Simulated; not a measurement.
Someone proposes this structure and relaxes it. C2H8AlN (intended: SMILES NC[CH2][AlH2]), torsions set: N1-C2-C3-Al4 = -60 deg, H5-N1-C2-C3 = 180 deg, C2-C3-Al4-H11 = -120 deg.

```xyz
12

N     -1.4419    -0.5743    -0.5486
C     -0.1581    -1.0794    -0.0672
C      0.4941    -0.0966     0.9100
Al     0.8274     1.6763     0.0436
H     -1.8527    -1.2722    -1.2107
H     -1.2784     0.3114    -1.0807
H     -0.3212    -2.0573     0.4362
H      0.5135    -1.2451    -0.9377
H     -0.1686     0.0664     1.7862
H      1.4686    -0.4979     1.2606
H      2.3153     2.2464    -0.0589
H     -0.3980     2.5222    -0.5327
```
Charge 0, spin multiplicity 1.

Method: PBE0/def2-TZVP, restricted.

After 30 energy evaluations the energy has fallen by 24.1 kcal/mol and it rearranges. Against the intended bonding: Newly counted as bonds: N1–Al4 (3.25 → 2.07 Å). The end point (C1): minimum.

Final geometry:
```xyz
12

N     -1.0952     0.0534    -0.4445
C     -0.1066    -1.0340    -0.1358
C      0.9324    -0.3563     0.7524
Al     0.4248     1.4051    -0.0580
H     -1.8138     0.0993     0.2700
H     -1.5588    -0.0560    -1.3386
H     -0.6134    -1.9118     0.2798
H      0.3371    -1.3274    -1.0893
H      0.6691    -0.4454     1.8103
H      1.9323    -0.7680     0.6169
H     -0.1569     2.6014     0.8310
H      1.0491     1.7398    -1.4941
```

The intended structure (SMILES NC[CH2][AlH2]) lies 19.4 kcal/mol higher at this level. Bonds are judged by distance (1.2 times the sum of covalent radii, 1.32 for bridging hydrogen, 1.5 where pieces are held stiffly; atoms across a flat four-ring of two O, N, S or halogen bridges, and doubly bridged s-block atoms, are not joined).

The first relaxation and Hessian took around 9 core-minutes (rough).
